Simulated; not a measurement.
Saddle point of CH₅AlBrCl, closed shell (CH₄AlCl ([CH3][AlH][Cl]) + HBr → CH₃AlBrCl ([CH3][Al]([Cl])[Br]) + H₂; bonds formed: H2–H5; dative contacts that become bonds: Al1–Br6; bonds broken: Al1–H2, H5–Br6), PBE0-D4/def2-TZVP structure:

```xyz
9
angstrom
Al 0.1065 -0.5114 0.4814
H 0.4637 -1.8564 -0.3591
C -1.1426 0.8030 -0.1948
Cl 0.5608 -0.6717 2.5295
H 1.7128 -1.1217 -0.7814
Br 2.4964 0.1535 -0.7034
H -0.9018 1.7986 0.1864
H -1.1351 0.8413 -1.2865
H -2.1606 0.5649 0.1280
```

Energies are electronic, without zero-point energy. Barriers and step energies count from the start structure reached by relaxing down the imaginary mode; all methods use the PBE0-D4 structures, on which another method's saddle can fall below an end. Basis: def2-TZVPP, with def2-QZVPP for the basis limit; cores frozen in the correlated methods. Filled d shells of the heavier atoms are correlated. The def2 sets are not built for correlating such inner shells, so the correlated values are less sure here. B3LYP uses VWN-RPA correlation. Extrapolation: Hartree–Fock as exp(−7.88 √X), correlation as X^−2.97.

```tsv
method	barrier (kJ/mol)	step energy (kJ/mol)
SPW92	-3.4	-112.5
PBE-D4	?	-121.2
BLYP-D4	11.8	-121.9
r2SCAN-D4	8.0	-129.8
B97M-V	18.5	-113.7
PBE0-D4	?	-124.0
B3LYP-D4	16.7	-123.9
r2SCAN0-D4	13.6	-130.4
BHLYP-D4	25.2	-126.5
CAM-B3LYP-D4	21.0	-121.4
wB97X-V	23.7	-122.5
wB97M-V	22.8	-124.1
B2PLYP	19.3	-126.8
PBE-QIDH	?	-128.2
RPA on PBE	25.7	-115.1
HF	42.3	-130.0
MP2	21.3	-130.9
CCSD	27.0	-122.3
CCSD(T)	23.3	-123.0
```

Problem. Fill in the withheld barriers. (An estimate is asked for; the value comes from the calculation.)

Solution. Computed: PBE-QIDH 18.4; PBE0-D4 12.0; PBE-D4 5.0 kJ/mol. Each is the energy of the saddle less that of the start structure, by the same method.

For comparison, the barrier by CCSD(T) at an estimated basis limit (MP2 extrapolated from triple and quadruple zeta, plus CCSD(T) − MP2 in triple zeta) is 24.1 kJ/mol.

The T1 diagnostic stays at or below 0.009.

Labels in which every atom is bracketed show which atoms are joined, not bond orders.

For scale, one of the runs: CCSD(T)/def2-TZVPP, 233 basis functions, launched by `dft run in.yaml --threads 8 --pin off --events-out ev --progress --plain --max-ram 19148MiB`. The run took 47 s on 8 CPU threads of an Intel Xeon Platinum 8488C (shared host), with 4 GiB of host memory at its peak.
